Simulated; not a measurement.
Gas-phase electronic energies from the program, PBE0-D4/def2-TZVP geometries. CBS: MP2 limit from def2 TZ/QZ plus the TZ coupled-cluster correction, frozen cores. This one scheme is used for every species. Functionals use def2-TZVPP. B3LYP here is the variant with VWN-RPA as its local correlation; programs differ in this. For Ge outer-core shells are correlated without core-valence functions, which leaves a few kJ/mol of doubt a bond. Scalar relativity is left out up to krypton. Each species was taken in one conformer, which may not be the lowest.

`N[SiH2][GeH2][Cl]` + CH₄ → `C[SiH2][GeH2][Cl]` + NH₃  (formal exchange of groups at the Si–N bond)

**Question.** Is it downhill or uphill in electronic energy at CCSD(T)/CBS, and by how much? (An estimate is asked.)

**Answer.** The calculation gave: Uphill: ΔE = +46.0 kJ/mol.

**Question.** What do these levels give: B3LYP-D4, ωB97X-V, PBE, LC-ωPBE, MP2/def2-QZVPP, CCSD/CBS(def2)? (Best estimate.)

**Answer.** Computed: B3LYP-D4 50.8, ωB97X-V 47.0, PBE 43.9, LC-ωPBE 45.9, MP2/def2-QZVPP 47.5, CCSD/CBS(def2) 47.1 kJ/mol.

Largest T1 diagnostic among the species: 0.011.

In def2-TZVPP, CCSD(T) changes the Hartree–Fock value by −11.3 kJ/mol (the triples alone add −1.1 kJ/mol) and MP2 changes it by −9.6 kJ/mol. Leaving LDA and LC-ωPBE aside and taking each functional with its dispersion term where it has one, the values, not all of them listed here, spread over 9.5 kJ/mol, from revPBE-D4 to BHLYP-D4.

Wall-clock times of runs on species here (4 to 11 atoms): revPBE-D4/def2-TZVPP single point (4 runs), 0.25 to 2.5 s each; CCSD(T)/def2-TZVPP single point (4 runs), 0.55 s to 3.7 min each. They ran on 2 to 4 threads of AMD EPYC 7R13 or Arm Neoverse V2 (where recorded). Some hosts were shared, so the times are rough. The program was a development build.
